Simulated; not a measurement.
Computed with an electronic-structure code on PBE0-D4/def2-TZVP structures; ΔE is electronic, products minus reactants. CCSD(T)/CBS adds triple-zeta CCSD(T) − MP2 to the extrapolated MP2 energy (def2 sets, frozen cores). This one scheme is used for every species. Each species was taken in one conformer, which may not be the lowest.

Consider the silylene formation by 1,1-elimination: `C[SiH](F)BS` → `FBS` + `C[SiH]`.

```json
{"species": "`C[SiH](F)BS`", "HF/def2-TZVPP energy (Eh)": "-852.13473"}
{"species": "`FBS`", "HF/def2-TZVPP energy (Eh)": "-522.96852"}
{"species": "`C[SiH]`", "HF/def2-TZVPP energy (Eh)": "-329.08868"}
```

(1) Work out ΔE.

(2) What do rigid-rotor, harmonic-oscillator terms from PBE0-D4/def2-TZVP frequencies (298.15 K, 1 bar) make of the CCSD(T)/CBS value? (Best estimate.)

Largest T1 diagnostic among the species: 0.014.

Answers

(1) ΔE = (-522.96852) + (-329.08868) − (-852.13473) = 0.07753 Eh = +2.11 eV. CCSD(T)/CBS gives +2.39 eV.

(2) The program gave: ΔZPE = -0.13 eV, ΔH = +2.29 eV, ΔS = 157 J/(mol·K), ΔG = +1.81 eV. Modes under 50 cm⁻¹ make the entropy rough.

The D4 term adds +0.16 eV with B3LYP and +0.09 eV with PBE0; it sums over pairs of atoms, weighted by their polarisabilities, and B3LYP, whose exchange is more repulsive, gets the larger term. From PBE to PBE0 (25 % exact exchange), in def2-TZVPP and without D4, ΔE moves by +0.11 eV. At CCSD(T), def2-SVP lies −0.45 eV from the extrapolated value and def2-TZVPP −0.10 eV.

B3LYP here is the variant with VWN-RPA as its local correlation; programs differ in this.

Wall times of runs on species here (5 to 11 atoms): CCSD(T)/def2-SVP single point (3 runs), 0.35 to 5.5 s each; PBE0-D4/def2-TZVPP single point (3 runs), 0.65 to 2 s each; CCSD(T)/def2-TZVPP single point (3 runs), 4.3 to 40 s each; PBE0-D4/def2-TZVP relaxation (3 runs), 3.8 to 21 s each; PBE0-D4/def2-TZVP vibrational analysis (3 runs), 15 s to 2.2 min each. They ran on 2 to 4 threads of Intel Xeon 6975P-C (where recorded). Some hosts were shared, so the times are rough. The program was a development build.
